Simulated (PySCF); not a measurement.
## Ce(III) with different ligands

Computed with PySCF 2.14.0, r2SCAN, def2-SVP on the ligands, density fitting, scalar-relativistic core potentials, no spin-orbit coupling, vacuum. The metal has lcecp-1-SVP with ECP47. Each complex is relaxed within the symmetry of a template of the same shape. Distances are means of the shortest metal–ligand contacts, charges and spins Mulliken's; removal energies are rigid, with the ligand's formal charge and no counterpoise, so too large; for an anion taken off a cation in vacuum most of it is the attraction of opposite charges, and multiply charged cations can part far more cheaply with an electron moved from ligand to metal. lcecp potentials hold a fixed number of 4f electrons in the core, out of states, spins and gaps. Ligands: NC cyanide bound by N.

(1) Order these by the energy to remove one first-named ligand, lowest first.
A. Ce(NC)3
B. Ce(CH3)3
C. Ce(OH)3
D. Ce(SH)3

(2) What else do they give?

Moved off a saddle point of the template and relaxed again: Ce(CH3)3, Ce(SH)3. One start shape was tried for each, so a minimum needn't be the lowest isomer.

Results:

(1) A (8.48), D (8.70), B (9.00), C (10.65).

(2) 
```
 complex  point group  M–first ligand (Å)  charge on M (e)  dipole (D)  removal of one first-named ligand (eV)  unstable modes (below −25 cm⁻¹)
 Ce(NC)3          D3h               2.324             1.48        0.00                                    8.48                        not given
Ce(CH3)3           C3               2.474             1.13        4.78                                    9.00                        not given
 Ce(SH)3           C3               2.698             0.88        2.37                                    8.70                        not given
 Ce(OH)3          C3v               2.156             1.13        1.81                                   10.65                        not given
```

Run times: 12 timed runs behind this (inputs of 7 to 13 atoms) needed 1.5 s to 3.6 min of wall time each (median 33 s), on 2 threads of various AMD EPYC, Arm Neoverse and Intel Xeon processors. The hosts were shared with other jobs, which can slow a run.
